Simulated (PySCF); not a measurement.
## Excitation energy of Rn by level of theory

Rn [Rn] (1S) → Rn [Xe] 4f14 5d10 6s2 6p5 7s1 (3P), as a difference of total energies. Computed with PySCF 2.14 in aug-cc-pwCVTZ-PP with ECP60MDF, with a scalar-relativistic core potential. Correlated levels: valence: 5s2 5p6 5d10 frozen; valence and next inner shell: nothing frozen outside the core potential. The calculations carry no spin-orbit coupling.

| method | excitation energy (eV) |
| --- | --- |
| UHF | 7.446 |
| LDA | 7.825 |
| PBE | 7.675 |
| PBE0 | 7.823 |
| r2SCAN | 7.941 |
| TPSSh | 7.954 |
| BLYP | 7.657 |
| B97-3 | 7.940 |
| BHandHLYP | 7.916 |
| MP2 (valence) | 7.796 |
| SCS-MP2 (valence) | 7.851 |
| MP2 (valence and next inner shell) | 7.874 |
| SCS-MP2 (valence and next inner shell) | 7.886 |

Question: How much does correlation contribute at MP2 (valence and next inner shell)?

Answer: 7.874 − (7.446) = 0.428 eV, measured against UHF.

The promoted electron is Rydberg-like, and one or two diffuse shells describe it only roughly, which tends to raise the upper state.
